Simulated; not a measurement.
`[CH3][Ga]([Cl])[I]` + NH₃ → `[CH3][Ga]([NH2])[Cl]` + HI  (ligand exchange at a Ga–I bond)

Isolated molecules relaxed with PBE0-D4/def2-TZVP; ΔE leaves out vibrations. CCSD(T)/CBS is the MP2 limit (def2-TZVPP, def2-QZVPP) plus CCSD(T) − MP2 in def2-TZVPP, frozen cores. This one scheme is used for every species. Functionals use def2-TZVPP. B3LYP here is the variant with VWN-RPA as its local correlation; programs differ in this. HSE06 is defined as in plane-wave codes. def2 core potentials past Kr. For Ga, I outer-core shells are correlated without core-valence functions, which leaves a few kJ/mol of doubt a bond. Scalar relativity is left out up to krypton. One conformer a species, not always the lowest.

`[CH3][Ga]([Cl])[I]`:

Z-matrix (Å, degrees):
```
C
Ga 1 1.948
H 1 1.091 2 109.6
H 1 1.092 2 109.1 3 118.3
H 1 1.089 2 110.4 3 -121.3
Cl 2 2.143 1 121.7 3 129.1
I 2 2.481 1 123.6 3 -51.2
```

NH₃:

```xyz
4

N    -0.169    0.187   -0.126
H    -0.679   -0.630    0.188
H     0.560   -0.139   -0.748
H     0.288    0.582    0.686
```

`[CH3][Ga]([NH2])[Cl]`:

```xyz
9

C    -1.123    1.022    0.375
Ga    0.229   -0.071   -0.500
N     1.259   -1.360    0.231
Cl    0.635    0.206   -2.602
H    -2.080    0.900   -0.135
H    -0.842    2.074    0.312
H    -1.241    0.748    1.424
H     1.223   -1.641    1.195
H     1.939   -1.878   -0.299
```

HI:

```xyz
2

I     0.297   -0.695    0.277
H    -0.297    0.695   -0.277
```

```json
{"level": "LDA (SPW92)", "ΔE (kcal/mol)": "19.1", "difference from CCSD(T)/CBS": "-2.0"}
{"level": "PBE-D4", "ΔE (kcal/mol)": "22.2", "difference from CCSD(T)/CBS": "1.1"}
{"level": "revPBE-D4", "ΔE (kcal/mol)": "21.9", "difference from CCSD(T)/CBS": "0.8"}
{"level": "BLYP-D4", "ΔE (kcal/mol)": "21.1", "difference from CCSD(T)/CBS": "0.0"}
{"level": "r2SCAN-D4", "ΔE (kcal/mol)": "21.9", "difference from CCSD(T)/CBS": "0.8"}
{"level": "B97M-V", "ΔE (kcal/mol)": "21.4", "difference from CCSD(T)/CBS": "0.3"}
{"level": "PBE0-D4", "ΔE (kcal/mol)": "22.9", "difference from CCSD(T)/CBS": "1.8"}
{"level": "B3LYP-D4", "ΔE (kcal/mol)": "21.8", "difference from CCSD(T)/CBS": "0.7"}
{"level": "r2SCANh-D4", "ΔE (kcal/mol)": "22.2", "difference from CCSD(T)/CBS": "1.1"}
{"level": "r2SCAN0-D4", "ΔE (kcal/mol)": "22.7", "difference from CCSD(T)/CBS": "1.6"}
{"level": "HSE06-D4", "ΔE (kcal/mol)": "23.1", "difference from CCSD(T)/CBS": "2.0"}
{"level": "BHLYP-D4", "ΔE (kcal/mol)": "23.1", "difference from CCSD(T)/CBS": "2.0"}
{"level": "ωB97M-V", "ΔE (kcal/mol)": "21.1", "difference from CCSD(T)/CBS": "0.0"}
{"level": "B2PLYP", "ΔE (kcal/mol)": "21.2", "difference from CCSD(T)/CBS": "0.1"}
{"level": "PBE-QIDH", "ΔE (kcal/mol)": "22.5", "difference from CCSD(T)/CBS": "1.4"}
{"level": "PBE", "ΔE (kcal/mol)": "21.8", "difference from CCSD(T)/CBS": "0.7"}
{"level": "BLYP", "ΔE (kcal/mol)": "20.6", "difference from CCSD(T)/CBS": "-0.5"}
{"level": "r2SCAN", "ΔE (kcal/mol)": "21.9", "difference from CCSD(T)/CBS": "0.8"}
{"level": "PBE0", "ΔE (kcal/mol)": "22.5", "difference from CCSD(T)/CBS": "1.4"}
{"level": "B3LYP", "ΔE (kcal/mol)": "21.1", "difference from CCSD(T)/CBS": "0.0"}
{"level": "r2SCANh", "ΔE (kcal/mol)": "22.2", "difference from CCSD(T)/CBS": "1.1"}
{"level": "r2SCAN0", "ΔE (kcal/mol)": "22.6", "difference from CCSD(T)/CBS": "1.5"}
{"level": "HSE06", "ΔE (kcal/mol)": "22.7", "difference from CCSD(T)/CBS": "1.6"}
{"level": "BHLYP", "ΔE (kcal/mol)": "21.7", "difference from CCSD(T)/CBS": "0.6"}
{"level": "CAM-B3LYP", "ΔE (kcal/mol)": "19.2", "difference from CCSD(T)/CBS": "-1.9"}
{"level": "LC-ωPBE", "ΔE (kcal/mol)": "19.4", "difference from CCSD(T)/CBS": "-1.7"}
{"level": "RPA@PBE/def2-TZVPP", "ΔE (kcal/mol)": "19.1", "difference from CCSD(T)/CBS": "-2.0"}
{"level": "HF/def2-SVP", "ΔE (kcal/mol)": "22.3", "difference from CCSD(T)/CBS": "1.2"}
{"level": "MP2/def2-SVP", "ΔE (kcal/mol)": "20.4", "difference from CCSD(T)/CBS": "-0.7"}
{"level": "CCSD/def2-SVP", "ΔE (kcal/mol)": "19.5", "difference from CCSD(T)/CBS": "-1.6"}
{"level": "CCSD(T)/def2-SVP", "ΔE (kcal/mol)": "19.5", "difference from CCSD(T)/CBS": "-1.6"}
{"level": "HF/def2-TZVPP", "ΔE (kcal/mol)": "23.1", "difference from CCSD(T)/CBS": "2.0"}
{"level": "MP2/def2-TZVPP", "ΔE (kcal/mol)": "21.8", "difference from CCSD(T)/CBS": "0.7"}
{"level": "SCS-MP2/def2-TZVPP", "ΔE (kcal/mol)": "20.9", "difference from CCSD(T)/CBS": "-0.2"}
{"level": "CCSD/def2-TZVPP", "ΔE (kcal/mol)": "20.2", "difference from CCSD(T)/CBS": "-0.9"}
{"level": "CCSD(T)/def2-TZVPP", "ΔE (kcal/mol)": "20.3", "difference from CCSD(T)/CBS": "-0.8"}
{"level": "HF/def2-QZVPP", "ΔE (kcal/mol)": "22.8", "difference from CCSD(T)/CBS": "1.7"}
{"level": "SCS-MP2/def2-QZVPP", "ΔE (kcal/mol)": "21.3", "difference from CCSD(T)/CBS": "0.2"}
{"level": "HF/CBS(def2)", "ΔE (kcal/mol)": "22.8", "difference from CCSD(T)/CBS": "1.7"}
{"level": "MP2/CBS(def2)", "ΔE (kcal/mol)": "22.7", "difference from CCSD(T)/CBS": "1.6"}
{"level": "CCSD(T)/CBS", "ΔE (kcal/mol)": "21.1", "difference from CCSD(T)/CBS": "0"}
```

Largest T1 diagnostic among the species: 0.012.

In def2-TZVPP, CCSD(T) changes the Hartree–Fock value by −2.8 kcal/mol (the triples alone add +0.1 kcal/mol) and MP2 changes it by −1.3 kcal/mol. From BLYP to BHLYP (50 % exact exchange), in def2-TZVPP and without D4, ΔE moves by +1.1 kcal/mol. At CCSD(T), def2-SVP lies −1.6 kcal/mol from the extrapolated value and def2-TZVPP −0.8 kcal/mol.

CCSD(T)/CBS has its own doubt, a few kJ/mol and more with outer-core shells, so smaller differences from it don't rank the levels.

Wall times of runs on species here (2 to 9 atoms): BLYP-D4/def2-TZVPP single point (4 runs), 0.3 to 4.9 s each on 2 to 4 threads; PBE-D4/def2-TZVPP single point (4 runs), 0.4 to 3.4 s each on 2 to 4 threads; CCSD(T)/def2-SVP single point (4 runs), 0.35 to 12 s each on 2 to 4 threads; r2SCAN-D4/def2-TZVPP single point (4 runs), 0.8 to 13 s each on 2 to 4 threads; CCSD(T)/def2-QZVPP single point (2 runs), 2.6 to 10 s each on 2 threads; PBE0-D4/def2-TZVP vibrational analysis (4 runs), 3.6 s to 4.1 min each on 2 to 4 threads. They ran on AMD EPYC 7R13 or Arm Neoverse V2 (where recorded). Some hosts were shared, and the program was a development build.
